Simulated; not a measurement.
Total energies of C₁₇H₄₀Si₁₇, a nanocrystal cut from wurtzite SiC (hydrogen-capped) from the program at PBE0-D4/def2-SVP, gas phase (1 Eh = 27.2114 eV = 2625.5 kJ/mol). The reference geometry is relaxed at PBE-D4/def2-SVP.

```csv
state,geometry,energy (Eh)
charge 0 singlet,reference,-5589.16041
charge 1 doublet,reference,-5588.86036
charge -1 doublet,reference,-5589.12998
free C atom (triplet),–,-37.76066
free Si atom (triplet),–,-289.15194
free H atom (doublet),–,-0.50029
```

Single mean-field runs in def2-SVP are fitted with def2-universal-jkfit.

(1) Work out the vertical ionisation energy to the doublet.

(2) Work out the vertical electron affinity, to the doublet.

(3) Give the fundamental gap IE − EA, the Mulliken electronegativity (IE + EA)/2 and the hardness (IE − EA)/2.

(4) What is the binding energy per atom against free atoms?

(1) E(charge 1 doublet) − E(charge 0 singlet) = -5588.86036 − (-5589.16041) = 0.30005 Eh = 8.16 eV. For comparison, −ε of the highest occupied level is 7.07 eV at this level, 1.09 eV less.

(2) E(charge 0 singlet) − E(charge -1 doublet) = -5589.16041 − (-5589.12998) = -0.03043 Eh = -0.83 eV; negative, so the extra electron isn't bound. The basis lacks diffuse functions, which makes affinities too small.

(3) From the values in Eh: IE − EA = 0.30005 − (-0.03043) = 0.33048 Eh = 8.99 eV; (IE + EA)/2 = 3.67 eV; (IE − EA)/2 = 4.50 eV. The HOMO–LUMO gap of the same run is 7.05 eV, 1.94 eV smaller than the fundamental gap.

(4) Atoms: 17 × (-37.76066) + 17 × (-289.15194) + 40 × (-0.50029) = -5577.52580 Eh. Binding: -5577.52580 − (-5589.16041) = 11.63461 Eh = 316.59 eV, or 4.28 eV for each of 74 atoms (no zero-point energy, no counterpoise term).

At PBE0-D4/def2-SVP the highest occupied level of the charge -1 doublet lies above zero (up to 1.88 eV). By energy differences it is unbound by 0.83 eV (vertical, to the charge 0 singlet, at PBE0-D4/def2-SVP) and held by the finite basis.

Time and hardware: 3 timed runs behind this (PBE0-D4/def2-SVP single point; inputs of 74 atoms) took 9 to 50 s of wall time each, on one NVIDIA H100 GPU, with 4 threads of AMD EPYC 7R13. Launch command: `dft run in.yaml --threads 4 --pin off --events-out ev --progress --plain --max-ram 46080MiB --backend cuda --devices 0, --max-vram 37GiB`. The hosts and some GPUs were shared, and the program was a development build.
